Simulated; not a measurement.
A set of 12 reactions (substitution), with CCSD(T)/CBS values in kJ/mol:

```csv
reaction,ΔE
`C/C(F)=C\O` + `CNCO` → `CNCOC` + `O/C=C\F`,43.9
`[CH3][SbH][C](C)=O` + `OBF` → `CC(=O)OBF` + `[CH3][SbH2]`,-0.3
`C[Si]N(C)C` + `[OH][Zr]([OH])([OH])[SH]` → `C[O][Zr]([OH])([OH])[SH]` + `CN(C)[SiH]`,82.5
`CC[Si]OC` + `[CH3][AlH][SH]` → `[CH3][AlH][S]C` + `CC[Si]O`,-37.2
`C/C=C(\N)F` + H₂Se → `C/C=C(\F)[SeH]` + NH₃,2.6
`C[Si](Cl)(Cl)I` + `NC(N)O` → `COC(N)N` + `Cl[SiH](Cl)I`,100.9
`F[CH]([GaH2])[SiH2]Cl` + H–F → `F[CH](F)[GaH2]` + `[SiH3]Cl`,67.8
`CB[SiH2]CC` + `[OH][AlH2]` → `CC[O][AlH2]` + `CB[SiH3]`,75.5
`C#C/C=C/F` + `C[SeH]` → `C#C[Se]C` + `C=CF`,17.1
`C=C=CN=C` + H₂S → `C=C=CS` + `C=N`,6.1
`CC[Si](F)(F)Cl` + `CC[SiH2]S` → `CC[SiH2]SC` + `C[Si](F)(F)Cl`,0.6
`BC[SiH2]CF` + `C#CO` → `C#COCF` + `BC[SiH3]`,38.2
```

Computed with an electronic-structure code on PBE0-D4/def2-TZVP structures; ΔE is electronic, products minus reactants. CCSD(T)/CBS adds triple-zeta CCSD(T) − MP2 to the extrapolated MP2 energy (def2 sets, frozen cores). This one scheme is used for every species. Double bonds are as drawn, so ΔE can hold a change between cis and trans. DFT in def2-TZVPP. B3LYP here is the variant with VWN-RPA as its local correlation; programs differ in this. Elements past krypton have def2 core potentials. For Ga, I, Sb, Se, Zr outer-core shells are correlated without core-valence functions, which leaves a few kJ/mol of doubt a bond. Scalar relativity is left out up to krypton. One conformer a species, not always the lowest.

Q: Give the mean, mean absolute and largest difference (level minus CCSD(T)/CBS, kJ/mol) for: PBE-D4, PBE0-D4, B3LYP-D4, ωB97X-V, ωB97M-V, B2PLYP, r2SCAN, B3LYP, CCSD/def2-TZVPP, CCSD(T)/def2-TZVPP, HF/def2-QZVPP, SCS-MP2/def2-QZVPP, HF/CBS(def2), MP2/CBS(def2). (Best estimate.)

A: the program gave:
```json
{"level": "PBE-D4", "mean": "-1.0", "mean absolute": "3.7", "largest": "-12.4"}
{"level": "PBE0-D4", "mean": "-0.4", "mean absolute": "4.1", "largest": "10.5"}
{"level": "B3LYP-D4", "mean": "-2.7", "mean absolute": "6.6", "largest": "-15.8"}
{"level": "ωB97X-V", "mean": "-4.4", "mean absolute": "7.3", "largest": "-21.1"}
{"level": "ωB97M-V", "mean": "-1.9", "mean absolute": "4.0", "largest": "-14.9"}
{"level": "B2PLYP", "mean": "-3.6", "mean absolute": "6.2", "largest": "-18.7"}
{"level": "r2SCAN", "mean": "-1.6", "mean absolute": "5.3", "largest": "-17.9"}
{"level": "B3LYP", "mean": "-4.8", "mean absolute": "9.8", "largest": "-28.6"}
{"level": "CCSD/def2-TZVPP", "mean": "-2.9", "mean absolute": "5.7", "largest": "-13.6"}
{"level": "CCSD(T)/def2-TZVPP", "mean": "-2.5", "mean absolute": "4.3", "largest": "-9.1"}
{"level": "HF/def2-QZVPP", "mean": "-9.7", "mean absolute": "17.9", "largest": "-42.5"}
{"level": "SCS-MP2/def2-QZVPP", "mean": "-2.1", "mean absolute": "2.2", "largest": "-5.3"}
{"level": "HF/CBS(def2)", "mean": "-9.7", "mean absolute": "17.9", "largest": "-42.5"}
{"level": "MP2/CBS(def2)", "mean": "2.6", "mean absolute": "5.4", "largest": "10.6"}
```

The largest T1 diagnostic in the set is 0.017, for `[OH][Zr]([OH])([OH])[SH]` (customary mark 0.02).

CCSD(T)/CBS is a level of theory with its own doubt, and the functionals carry their triple-zeta basis error, so these figures describe this set and don't rank the functionals.

Wall times of runs on species here (2 to 16 atoms): PBE-D4/def2-TZVPP single point (48 runs), 0.2 to 8.5 s each on 2 to 4 threads, plus one NVIDIA H100 GPU for one of the runs; B3LYP-D4/def2-TZVPP single point (48 runs), 0.25 to 18 s each on 2 to 4 threads, plus one NVIDIA H100 GPU for one of the runs; B97M-V/def2-TZVPP single point (41 runs), 0.45 to 30 s each on 2 to 4 threads; MP2/def2-QZVPP single point (38 runs), 5.5 to 56 s each on 2 to 4 threads, plus one NVIDIA H100 GPU for 2 of the runs; CCSD(T)/def2-QZVPP single point (10 runs), 0.75 to 80 s each on 2 to 4 threads, plus one NVIDIA H100 GPU for one of the runs; PBE0-D4/def2-TZVP vibrational analysis (41 runs), 1.2 s to 4.1 min each on 2 to 4 threads, plus one NVIDIA H100 GPU for one of the runs. They ran on various AMD EPYC, Arm Neoverse and Intel Xeon processors (where recorded). Some hosts and some GPUs were shared, so the times are rough. The program was a development build.
